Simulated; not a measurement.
A set of 12 reactions (ligand exchange), with CCSD(T)/CBS values in kJ/mol:

```csv
reaction,ΔE
`B[CH2][Ga]([CH3])[F]` + H₂Se → `[CH3][Ga]([F])[SeH]` + `BC`,-80.0
`B[C@@H]1C[Si@@H]1F` + `NCS` → `BNCS` + `F[SiH]1CC1`,-104.4
`FB(F)[SeH]` + `OPO` → `OP(O)[SeH]` + `FBF`,21.1
`[AlH2][Se][SiH3]` + `OP[SiH3]` → `O[P]([AlH2])[SiH3]` + `[SiH3][SeH]`,90.9
`BC[SiH2]BO` + `N[SiH2][TeH]` → `B[Te][SiH2]N` + `C[SiH2]BO`,-52.7
`C=C[SiH2][SiH](O)O` + `[OH][AlH2]` → `O[SiH](O)[O][AlH2]` + `C=C[SiH3]`,-155.2
`OB(O)F` + CH₃SH → `CSB(O)F` + H₂O,60.1
`[Li][O][Si](C)(C)C` + NH₃ → `C[Si](C)(C)N` + `[Li][OH]`,86.3
`O[SiH2]O[Si](O)(O)O` + `FBS` → `O[SiH2]SBF` + `O[Si](O)(O)O`,68.9
`C[SiH2][Al]([CH3])[Cl]` + `[SH][SbH2]` → `C[SiH2][S][SbH2]` + `[CH3][AlH][Cl]`,-67.1
`F[SiH2][AlH2]` + H₂Te → `F[SiH2][TeH]` + `[AlH3]`,-70.2
`C[O][Ga]([SH])[Br]` + `O[SiH3]` → `C[O][Ga]([SH])[O][SiH3]` + HBr,59.3
```

Gas-phase electronic energies from the program, PBE0-D4/def2-TZVP geometries. CBS: MP2 limit from def2 TZ/QZ plus the TZ coupled-cluster correction, frozen cores. This one scheme is used for every species. DFT in def2-TZVPP. B3LYP here is the variant with VWN-RPA as its local correlation; programs differ in this. def2 core potentials past Kr. For Br, Ga, Li, Sb, Se, Te outer-core shells are correlated without core-valence functions, which leaves a few kJ/mol of doubt a bond. Scalar relativity is left out up to krypton. Each species was taken in one conformer, which may not be the lowest.

Give the mean, mean absolute and largest difference (level minus CCSD(T)/CBS, kJ/mol) for: r2SCAN-D4, PBE0-D4, B3LYP-D4, ωB97X-V, ωB97M-V, B2PLYP, PBE0, HF/def2-TZVPP, MP2/def2-TZVPP, CCSD/def2-TZVPP, CCSD(T)/def2-TZVPP, HF/def2-QZVPP, SCS-MP2/def2-QZVPP, MP2/CBS(def2). (Estimate.)

The calculation gave: 
```csv
level,mean,mean absolute,largest
r2SCAN-D4,0.5,3.3,-5.3
PBE0-D4,1.7,6.3,17.7
B3LYP-D4,-0.1,4.2,-6.6
ωB97X-V,1.4,3.6,7.4
ωB97M-V,0.6,2.6,10.2
B2PLYP,-0.1,2.9,8.1
PBE0,2.3,6.9,14.3
HF/def2-TZVPP,1.1,12.5,-34.7
MP2/def2-TZVPP,-1.8,3.2,-8.9
CCSD/def2-TZVPP,2.2,4.9,9.5
CCSD(T)/def2-TZVPP,1.7,3.4,6.7
HF/def2-QZVPP,0.9,12.7,-37.6
SCS-MP2/def2-QZVPP,-1.8,3.9,-10.2
MP2/CBS(def2),-3.5,5.4,-14.8
```

The largest T1 diagnostic in the set is 0.014, for `O[P]([AlH2])[SiH3]` (customary mark 0.02).

CCSD(T)/CBS is a level of theory with its own doubt, and the functionals carry their triple-zeta basis error, so these figures describe this set and don't rank the functionals.

Wall times of runs on species here (2 to 16 atoms): PBE0-D4/def2-TZVPP single point (48 runs), 0.2 to 8.1 s each on 2 to 8 threads, plus one NVIDIA H100 GPU for 4 of the runs; B97M-V/def2-TZVPP single point (38 runs), 0.55 to 17 s each on 2 to 8 threads, plus one NVIDIA H100 GPU for one of the runs; MP2/def2-QZVPP single point (35 runs), 4.3 to 38 s each on 2 to 8 threads, plus one NVIDIA H100 GPU for 6 of the runs; PBE0-D4/def2-TZVP vibrational analysis (38 runs), 0.8 s to 4.1 min each on 2 to 8 threads, plus one NVIDIA H100 GPU for 3 of the runs. They ran on various AMD EPYC, Arm Neoverse and Intel Xeon processors (where recorded). Some hosts and some GPUs were shared, so the times are rough. The program was a development build.
